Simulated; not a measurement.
The californium ion Cf28+, 70 electrons, occupied as [Xe] 4f14 5d2. Calculated with a radial shooting solver on a logarithmic mesh with Libxc functionals: scalar-relativistic Kohn-Sham, PBE, spin-polarised, spherical densities, finite nucleus; open shells are filled with parallel spins first (spin-orbit coupling, left out, can overturn this in heavy ions); Fermi nuclear charge, rms radius 5.84 fm (estimated from 0.836 A^(1/3) + 0.57 fm).

Unscreened Slater integrals over Kohn-Sham orbitals (cm^-1). They are taken over the spin-up orbitals.

integral,value
"F0(5d,5d)",294220
"F2(5d,5d)",156280
"F4(5d,5d)",108360
"F0(5d,5p)",305450
"F2(5d,5p)",161930
"G1(5d,5p)",204060
"G3(5d,5p)",130380
"F0(5d,5s)",317090
"G2(5d,5s)",147900
"F0(5d,4f)",366180
"F2(5d,4f)",111660
"F4(5d,4f)",56877
"G1(5d,4f)",31983
"G3(5d,4f)",34577
"G5(5d,4f)",29352
"F0(5p,5p)",318740
"F2(5p,5p)",171910
"F0(5p,5s)",332720
"G1(5p,5s)",219740
"F0(5p,4f)",389400
"F2(5p,4f)",127770
"G2(5p,4f)",38452
"G4(5p,4f)",36231
"F0(5s,5s)",349860
"F0(5s,4f)",419420
"G3(5s,4f)",48638
"F0(4f,4f)",643270
"F2(4f,4f)",336170
"F4(4f,4f)",218180
"F6(4f,4f)",159230

Derived for the open shells (J is the average intra-shell exchange parameter used in DFT+U). 5d: Racah B = F2/49 - 5 F4/441 = 1961 cm^-1, C = 35 F4/441 = 8600 cm^-1, C/B = 4.39, F4/F2 = 0.693, J = (F2 + F4)/14 = 18900 cm^-1.

The calculation behind this needed 0.28 s of wall time on one thread (processor not recorded).
